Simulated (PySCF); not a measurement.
Telling isomers of C4H10OSi2 apart by NMR

Theoretical values (PySCF): shieldings: GIAO PBE0/pcSseg-1, geometry from GFN2-xTB. Fast rotation and ring inversion assumed for equivalent nuclei, single conformer, no solvent, non-relativistic Hamiltonian.

δ = σ(ref) − σ, references computed at the same level: 1H and 13C vs TMS. Where no couplings were computed, multiplicities follow the n + 1 count of equivalent neighbours, and m marks all less simple cases (inequivalent or close neighbours, rings, F or P nearby). Shifts are as computed. Against solution values, carbons near 30 ppm lie about +3 ppm off and those near 130 ppm about +5 ppm. Of 1211 compounds with measured shifts, 218 miss one by over three times the rms of a fit or turn the order of signals round; such compounds aren't used in these exercises. OH and NH positions are gas-phase values without hydrogen bonding to other molecules.

(1) Tabulate the signals of `[SiH3][SiH2]O[C@]12C[C@H]1C2`, `C=CO/C([SiH3])=C\[SiH3]`, `O=CC/C=C\[SiH2][SiH3]`, `OCCC1=C[SiH2][SiH2]1` and their relative energies.

(2) What is the quickest way to tell O=CC/C=C\[SiH2][SiH3] from OCCC1=C[SiH2][SiH2]1?

(3) What is the quickest way to tell C=CO/C([SiH3])=C\[SiH3] from O=CC/C=C\[SiH2][SiH3]?

(4) What is the quickest way to tell C=CO/C([SiH3])=C\[SiH3] from OCCC1=C[SiH2][SiH2]1?

Answers

(1) 
```json
{"SMILES": "[SiH3][SiH2]O[C@]12C[C@H]1C2", "carbon types": "1×C 1×CH 2×CH2", "δC": "55.2, 34.6, 3.0", "δH": "5.10 (q, 2H), 3.44 (t, 3H), 2.07 (m, 1H), 1.97 (m, 2H), 0.75 (m, 2H)", "E rel. (kcal/mol)": "17.7"}
{"SMILES": "C=CO/C([SiH3])=C\\[SiH3]", "carbon types": "1×C 2×CH 1×CH2", "δC": "174.2, 155.8, 122.0, 97.4", "δH": "6.87 (m, 1H), 5.61 (q, 1H), 5.06 (m, 1H), 4.52 (m, 1H), 4.33 (s, 3H), 4.17 (d, 3H)", "E rel. (kcal/mol)": "18.9"}
{"SMILES": "O=CC/C=C\\[SiH2][SiH3]", "carbon types": "3×CH 1×CH2", "δC": "199.7, 148.7, 133.4, 53.6", "δH": "9.59 (t, 1H), 6.59 (m, 1H), 6.34 (m, 1H), 4.43 (m, 2H), 3.48 (t, 3H), 3.21 (m, 2H)", "E rel. (kcal/mol)": "0.5"}
{"SMILES": "OCCC1=C[SiH2][SiH2]1", "carbon types": "1×C 1×CH 2×CH2", "δC": "184.9, 160.8, 61.6, 48.3", "δH": "7.11 (t, 1H), 4.77 (m, 2H), 4.73 (m, 2H), 3.80 (t, 2H), 2.51 (t, 2H), 1.09 (br s, 1H)", "E rel. (kcal/mol)": "0.0"}
```

Energies are electronic energies at PBE0/pcSseg-1 on these geometries, without zero-point or thermal terms, each for the one conformer computed, which needn't be the lowest.

(2) Both give the same number of carbon signals, but DEPT or the intensities differ. The first has an aldehyde carbonyl carbon (CH) at 199.7 ppm, the second a fully substituted alkene carbon (C) at 184.9 ppm. In the proton spectra the most deshielded non-exchanging signals are 9.59 (t, 1H) and 7.11 (t, 1H).

(3) Both give the same number of carbon signals, but DEPT or the intensities differ. The first has an alkene carbon bearing oxygen (C) at 174.2 ppm, the second an aldehyde carbonyl carbon (CH) at 199.7 ppm. In the proton spectra the most deshielded non-exchanging signals are 6.87 (m, 1H) and 9.59 (t, 1H).

(4) Both give the same number of carbon signals, but DEPT or the intensities differ. The first has a β carbon of an enol-ether or enamine type C=C (CH) at 122.0 ppm, the second an allylic sp3 CH2 at 48.3 ppm. Their most deshielded carbons lie at 174.2 and 184.9 ppm.

Cost: 4 timed runs behind this (PBE0/pcSseg-1 NMR shielding; inputs of 17 atoms) needed 25 to 52 s of wall time each, on one thread of various Arm Neoverse processors. The hosts were shared with other jobs, which can slow a run.
